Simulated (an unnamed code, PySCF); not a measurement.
Sites of deprotonation of C[SiH](C)[SiH3]:

A. C[SiH](C)[SiH3] -> C[SiH](C)[SiH2-] + H+
B. C[SiH](C)[SiH3] -> [CH2-][SiH](C)[SiH3] + H+

Quantity: gas-phase deprotonation energy (enthalpy at 298 K, with B3LYP-D3(BJ) rigid-rotor harmonic-oscillator terms), kcal/mol. Each molecule is optimised on its own at B3LYP-D3(BJ)/def2-TZVP (unnamed code), one conformer each, not searched for the lowest. Frequencies are from the unnamed code or PySCF. Cores are frozen in the correlated levels unless marked. Spin-orbit coupling is left out. Non-relativistic. CBS marks a two-point X^-3 extrapolation of the correlation energy; Hartree-Fock from the larger set. Anions need diffuse functions, which plain sets lack and def2-D sets hold few of.

```tsv
	HSE06-D3(BJ)/def2-TZVPD (unnamed code + dftd3)	CAM-B3LYP-D3(BJ)/def2-TZVPD (unnamed code + dftd3)	MP2/aug-cc-pV(T+d)Z (unnamed code)	CCSD(T)/CBS(aug-cc-pV(T+d)Z,aug-cc-pV(Q+d)Z) (unnamed code)
A	362.8	365.1	362.6	363.7
B	384.5	385.2	382.0	383.8
```
